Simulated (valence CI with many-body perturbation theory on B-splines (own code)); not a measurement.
Forbidden lines of Fm L

Method: valence CI with perturbative core correlation (CI+MBPT): five valence electrons over a frozen Dirac-Fock core [Kr] 4d10, a basis of 7 s, 7 p, 7 d, 7 f, 4 g, 2 h functions for each j, with the one-electron correlation potential Σ1 (screened to all orders), the two-electron term Σ2, the three-electron term Σ3, Breit, model QED; selected single and double excitations, second order for the rest, scaled by the run's own slope (own B-spline code, finite nucleus).

No measured spectrum was set against this ion. As an estimate, large intervals hold to a few tenths of a per cent, small ones and those within an open d or f shell to about a per cent. Among the levels kept, up to 920 cm⁻¹ of a level comes from second order outside the variational space, and about a tenth of that is noise between levels of different J, which matters for small intervals. Only levels of the ground parity were solved; by the run's estimate the other parity begins above the list, which can be wrong where configurations are misplaced.

Lines 1 to 50 of 120 in falling wavelength, among levels below 1024500 cm⁻¹, chosen from the decays that carry over 1 % of a level's rate. Wavelengths and rates use the calculated energies. S is in atomic units (e²a₀⁴ for E2 and M2, e²a₀⁶ for E3), for M1 in squared Bohr magnetons. Weak lines are less certain than strong ones. Lines between different terms over intervals too small for the method are left out, as are lines whose strength nearly cancels. Where a level lies close to another of its J and parity, the split of strength between their lines is uncertain.

Levels are named by their leading jj configuration (3d3/2^4 stands for four electrons in 3d with j = 3/2), which in mixed levels can hold well under half, so a name can repeat and another be missing. Letters in brackets count levels of one name in rising energy.

```csv
λ vac (nm),Upper,Lower,Type,A (s⁻¹),S (a.u.)
5488,(4f5/2^3 4f7/2^2) J=21/2,(4f5/2^3 4f7/2^2) J=19/2,M1,5.25e-02,7.07e+00
1774,(4f5/2^4 4f7/2) J=13/2,(4f5/2^4 4f7/2) J=11/2 [a],M1,2.60e+00,7.55e+00
1011,(4f5/2^3 4f7/2^2) J=17/2 [b],(4f5/2^3 4f7/2^2) J=15/2 [b],M1,8.69e+00,6.00e+00
763.4,(4f5/2^4 4f7/2) J=11/2 [a],(4f5/2^4 4f7/2) J=9/2 [a],M1,4.25e+01,8.42e+00
628.7,(4f5/2^4 4f7/2) J=1/2,(4f5/2^4 4f7/2) J=3/2 [a],M1,1.99e+02,3.67e+00
469.2,(4f5/2^4 4f7/2) J=3/2 [b],(4f5/2^4 4f7/2) J=5/2 [b],M1,1.01e+02,1.55e+00
434.9,(4f5/2^4 4f7/2) J=9/2 [b],(4f5/2^4 4f7/2) J=7/2 [b],M1,2.32e+02,7.08e+00
424.9,(4f5/2^4 4f7/2) J=13/2,(4f5/2^4 4f7/2) J=15/2,M1,1.24e+02,4.93e+00
362.3,(4f5/2^4 4f7/2) J=11/2 [b],(4f5/2^4 4f7/2) J=9/2 [b],M1,2.43e+02,5.15e+00
344.6,(4f5/2^3 4f7/2^2) J=19/2,(4f5/2^3 4f7/2^2) J=17/2 [a],M1,3.50e+02,1.06e+01
276.5,(4f5/2^3 4f7/2^2) J=17/2 [b],(4f5/2^3 4f7/2^2) J=17/2 [a],M1,1.29e+01,1.82e-01
251.4,(4f5/2^4 4f7/2) J=9/2 [b],(4f5/2^4 4f7/2) J=11/2 [a],M1,2.47e+02,1.46e+00
244.6,(4f5/2^4 4f7/2) J=5/2 [b],(4f5/2^4 4f7/2) J=7/2 [b],M1,7.17e+02,2.33e+00
234.8,(4f5/2^3 4f7/2^2) J=7/2 [c],(4f5/2^3 4f7/2^2) J=5/2 [a],M1,1.15e+03,4.42e+00
203.2,(4f5/2^4 4f7/2) J=9/2 [a],(4f5/2^4 4f7/2) J=7/2 [a],M1,3.14e+03,9.78e+00
189.1,(4f5/2^4 4f7/2) J=9/2 [b],(4f5/2^4 4f7/2) J=9/2 [a],M1,3.19e+02,7.99e-01
188.9,(4f5/2^3 4f7/2^2) J=17/2 [b],(4f5/2^3 4f7/2^2) J=15/2 [a],M1,1.22e+01,5.51e-02
180.7,(4f5/2^3 4f7/2^2) J=13/2 [c],(4f5/2^3 4f7/2^2) J=11/2 [a],M1,1.35e+03,4.14e+00
162.4,(4f5/2^3 4f7/2^2) J=9/2 [c],(4f5/2^3 4f7/2^2) J=9/2 [a],M1,1.51e+03,2.39e+00
162.0,(4f5/2^4 4f7/2) J=11/2 [b],(4f5/2^4 4f7/2) J=13/2,M1,9.11e+02,1.72e+00
149.8,(4f5/2^4 4f7/2) J=7/2 [b],(4f5/2^4 4f7/2) J=5/2 [a],M1,6.02e+03,6.00e+00
148.4,(4f5/2^4 4f7/2) J=11/2 [b],(4f5/2^4 4f7/2) J=11/2 [a],M1,3.34e+02,4.86e-01
131.5,(4f5/2^3 4f7/2^2) J=13/2 [a],(4f5/2^4 4f7/2) J=11/2 [b],M1,1.12e+03,1.33e+00
126.4,(4f5/2^4 4f7/2) J=7/2 [b],(4f5/2^4 4f7/2) J=7/2 [a],M1,3.33e+03,2.00e+00
124.3,(4f5/2^4 4f7/2) J=11/2 [b],(4f5/2^4 4f7/2) J=9/2 [a],M1,5.29e+02,4.51e-01
119.5,(4f5/2^3 4f7/2^2) J=9/2 [d],(4f5/2^3 4f7/2^2) J=9/2 [a],M1,2.20e+03,1.39e+00
103.0,(4f5/2^3 4f7/2^2) J=11/2 [a],(4f5/2^4 4f7/2) J=9/2 [b],M1,2.58e+03,1.26e+00
99.82,(4f5/2^4 4f7/2) J=5/2 [b],(4f5/2^4 4f7/2) J=3/2 [a],M1,4.91e+03,1.09e+00
97.96,(4f5/2^4 4f7/2) J=9/2 [b],(4f5/2^4 4f7/2) J=7/2 [a],M1,3.15e+03,1.10e+00
97.90,(4f5/2^3 4f7/2^2) J=3/2 [b],(4f5/2^4 4f7/2) J=3/2 [b],M1,7.83e+03,1.09e+00
97.29,(4f5/2^3 4f7/2^2) J=7/2 [b],(4f5/2^4 4f7/2) J=5/2 [b],M1,3.04e+03,8.30e-01
97.01,(4f5/2^3 4f7/2^2) J=9/2 [b],(4f5/2^4 4f7/2) J=11/2 [b],M1,4.22e+03,1.43e+00
94.71,(4f5/2^4 4f7/2) J=3/2 [b],(4f5/2^4 4f7/2) J=1/2,M1,5.97e+02,7.52e-02
93.50,(4f5/2^3 4f7/2^2) J=5/2 [b],(4f5/2^4 4f7/2) J=5/2 [b],M1,5.57e+03,1.01e+00
92.91,(4f5/2^4 4f7/2) J=5/2 [b],(4f5/2^4 4f7/2) J=5/2 [a],M1,2.94e+03,5.25e-01
91.13,(4f5/2^3 4f7/2^2) J=7/2 [c],(4f5/2^4 4f7/2) J=5/2 [b],M1,9.09e+02,2.04e-01
84.25,(4f5/2^3 4f7/2^2) J=11/2 [b],(4f5/2^4 4f7/2) J=11/2 [b],M1,1.57e+03,4.19e-01
83.35,(4f5/2^4 4f7/2) J=5/2 [b],(4f5/2^4 4f7/2) J=7/2 [a],M1,2.76e+03,3.55e-01
82.86,(4f5/2^3 4f7/2^2) J=7/2 [b],(4f5/2^4 4f7/2) J=9/2 [b],M1,4.41e+03,7.44e-01
82.31,(4f5/2^4 4f7/2) J=3/2 [b],(4f5/2^4 4f7/2) J=3/2 [a],M1,6.90e+02,5.70e-02
81.00,(4f5/2^3 4f7/2^2) J=3/2 [b],(4f5/2^4 4f7/2) J=5/2 [b],M1,1.50e+04,1.19e+00
80.93,(4f5/2^3 4f7/2^2) J=7/2 [a],(4f5/2^4 4f7/2) J=7/2 [b],M1,1.92e+04,3.02e+00
78.31,(4f5/2^3 4f7/2^2) J=15/2 [a],(4f5/2^4 4f7/2) J=13/2,M1,1.25e+04,3.56e+00
77.55,(4f5/2^4 4f7/2) J=3/2 [b],(4f5/2^4 4f7/2) J=5/2 [a],M1,5.12e+02,3.54e-02
76.52,(4f5/2^3 4f7/2^2) J=9/2 [b],(4f5/2^4 4f7/2) J=9/2 [b],M1,3.72e+04,6.17e+00
76.49,(4f5/2^3 4f7/2^2) J=9/2 [a],(4f5/2^4 4f7/2) J=9/2 [a],M1,2.14e+04,3.55e+00
74.78,(4f5/2^3 4f7/2^2) J=11/2 [c],(4f5/2^4 4f7/2) J=11/2 [b],M1,6.02e+04,1.12e+01
74.65,(4f5/2^3 4f7/2^2) J=9/2 [d],(4f5/2^4 4f7/2) J=11/2 [b],M1,6.28e+03,9.68e-01
73.05,(4f5/2^3 4f7/2^2) J=11/2 [a],(4f5/2^4 4f7/2) J=11/2 [a],M1,4.35e+04,7.54e+00
72.58,(4f5/2^3 4f7/2^2) J=13/2 [a],(4f5/2^4 4f7/2) J=13/2,M1,6.29e+04,1.25e+01
```

The run behind this needed 4.7 min (wall time) on one thread of Intel Xeon at 2.3 GHz. The host was shared with other jobs, which can slow a run.
